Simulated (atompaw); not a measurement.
# Building the PAW (atompaw) potential for californium (Cf) (LDA (PW92), scalar-relativistic).

Cf, PAW, made with atompaw 4.2.0.5 (LDA (PW92), scalar-relativistic). Core [Xe] 4f14 5d10, reference 5f10 6s2 6p6 6d0 7s2 7p0. Waves: 6s (bound); 7s (bound); 6p (bound); 7p (bound, empty); 6d (bound, empty); 6d channel at 2.75 Ry; 5f (bound); 5f channel at 0.1 Ry. Local part: ultrasoft scheme with l = 4 at -0.5 Ry, radius 2.10 bohr. Core correction: smooth core density matched at 1.45 bohr. Augmentation charge: sinc compensation charge, radius 1.95 bohr; PAW radius 2.60 bohr; waves and projectors: bloechl.

Poles of the logarithmic derivatives, all-electron (AE) and pseudo (PS). s: poles at -4.1, 3.8 (AE) and -4.1, 3.1 (PS) Ry. p: poles at -1.4 (AE) and -1.4 (PS) Ry. d: poles at 1.6 (AE) and 1.6 (PS) Ry. f: poles at -0.2 (AE) and -0.2 (PS) Ry. Test radius 2.62 bohr.

- Cutoffs needed: 45 Ry and 55 Ry (the cutoffs (Ry, on a coarse ladder) from which the occupation-weighted sum of valence levels, in a spherical-Bessel basis at the reference potential, stays within 10 and 1 mRy of its value at 400 Ry)
- Ghost test: no extra level below or beside the all-electron valence levels (s, p, d, f tested) (spherical-Bessel basis up to 400 Ry, 20 bohr box)
- Lowest eigenvalue of the overlap operator: 0.36 (s channel)
- Overlap eigenvalues printed by atompaw (projector basis): 0.162, 0.17, 0.528, 0.6, 2.89, 4.97, 9.76, 17.1
- Share of each valence orbital outside the PAW sphere: 6s 1 %, 7s 84 %, 6p 6 %, 7p 97 %, 6d 69 %, 5f 3 %

Run time: the atompaw run behind this took 22 s of wall time on one thread (processor not recorded).
